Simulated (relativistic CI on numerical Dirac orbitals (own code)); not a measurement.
# One change at a time: Bk³⁸⁺

Base calculation: Dirac-Coulomb-Breit CI, separate exchange-only KLI orbitals for each configuration, model QED, unscaled Slater integrals.

CI space (outside the closed core [Ar] 3d10): 4s2.4p6.4d10.4f13, 4s2.4p6.4d10.4f12.5s, 4s2.4p6.4d9.4f14, 4s2.4p6.4d10.4f11.5s2, 4s2.4p6.4d10.4f12.5p, 4s2.4p6.4d10.4f11.5s.5p, 4s2.4p5.4d10.4f14, 4s2.4p6.4d10.4f12.5d, 4s2.4p6.4d10.4f11.5p2, 4s2.4p6.4d10.4f11.5s.5d, 4s2.4p6.4d9.4f13.5s, 4s2.4p6.4d9.4f12.5s2, 4s2.4p6.4d10.4f11.5p.5d, 4s.4p6.4d10.4f14, 4s2.4p6.4d10.4f12.5f, 4s2.4p6.4d9.4f12.5s.5p, 4s2.4p6.4d8.4f14.5s, 4s2.4p6.4d9.4f13.5p, 4s2.4p6.4d10.4f12.6s, 4s2.4p6.4d10.4f11.5d2, 4s2.4p6.4d10.4f12.5g, 4s2.4p6.4d9.4f12.5p2, 4s2.4p6.4d8.4f14.5p, 4s2.4p6.4d10.4f12.6p, 4s2.4p6.4d8.4f13.5s2, 4s2.4p6.4d9.4f13.5d, 4s2.4p5.4d10.4f12.5s2, 4s2.4p6.4d10.4f12.6d, 4s2.4p6.4d8.4f14.5d, 4s2.4p5.4d10.4f13.5s, 4s2.4p5.4d9.4f14.5s, 4s2.4p6.4d10.4f12.7s, 4s2.4p6.4d9.4f13.6s. Levels of other configurations are missing.

The lowest level and the first level of each name with at least 55 % of one term (blank where a level has no safe partner in the second run):

| Level | Base (eV) | Shift (eV) |
| --- | --- | --- |
| 4s2.4p6.4d10.4f13 2F°_7/2 | 0.000 | 0.000 |
| 4s2.4p6.4d10.4f13 2F°_5/2 | 16.114 | -0.006 |
| 4s2.4p6.4d10.4f12.5s 4H_13/2 | 236.482 | +0.202 |
| 4s2.4p6.4d10.4f12.5s 2H_11/2 | 238.194 | +0.244 |
| 4s2.4p6.4d10.4f12.5s 4F_9/2 | 238.457 | +0.421 |
| 4s2.4p6.4d10.4f12.5s 4H_9/2 | 252.644 | +0.266 |
| 4s2.4p6.4d10.4f12.5s 4H_11/2 | 252.705 | +0.177 |
| 4s2.4p6.4d10.4f12.5s 4F_7/2 | 254.318 | +0.415 |
| 4s2.4p6.4d10.4f12.5s 4F_5/2 | 255.491 | +0.430 |
| 4s2.4p6.4d10.4f12.5s 4P_5/2 | 260.752 | +0.585 |
| 4s2.4p6.4d10.4f12.5s 2I_13/2 | 262.606 | +0.241 |
| 4s2.4p6.4d10.4f12.5s 2I_11/2 | 262.699 | +0.323 |
| 4s2.4p6.4d10.4f12.5s 4P_3/2 | 264.446 | +0.720 |
| 4s2.4p6.4d10.4f12.5s 2P_1/2 | 265.708 | +0.692 |
| 4s2.4p6.4d10.4f12.5s 4H_7/2 | 269.369 | +0.347 |
| 4s2.4p6.4d10.4f12.5s 2S_1/2 | 289.055 | +1.283 |
| 4s2.4p6.4d10.4f12.5p 4G°_11/2 | 316.620 | +0.401 |
| 4s2.4p6.4d10.4f12.5p 2K°_13/2 | 342.577 | +0.161 |
| 4s2.4p6.4d10.4f12.5p 2H°_11/2 | 343.163 | +0.383 |
| 4s2.4p6.4d9.4f14 2D_5/2 | 397.960 | +1.089 |
| 4s2.4p6.4d10.4f12.5p 4I°_15/2 | 426.778 | +0.155 |
| 4s2.4p6.4d10.4f12.5p 4H°_13/2 | 430.140 | +0.155 |

At this charge energies of transitions that change n are usually good to better than 1 %, and those within a shell (Δn = 0) to a few per cent.

Task: One thing was changed in a second run, which moved the levels as shown. Which?
A. Breit term removed
B. QED terms removed
C. configuration mixing switched off

Result: C. Configuration mixing switched off. Without mixing, levels that were pushed by configurations of the same parity and J return to their single-configuration places.

LS names give the leading component of a level, which can be under half, so a name can repeat, a term be missing and a line seem to break the LS rules.

Two timed runs behind this took 16 s of wall time each, on one thread (processor not recorded).
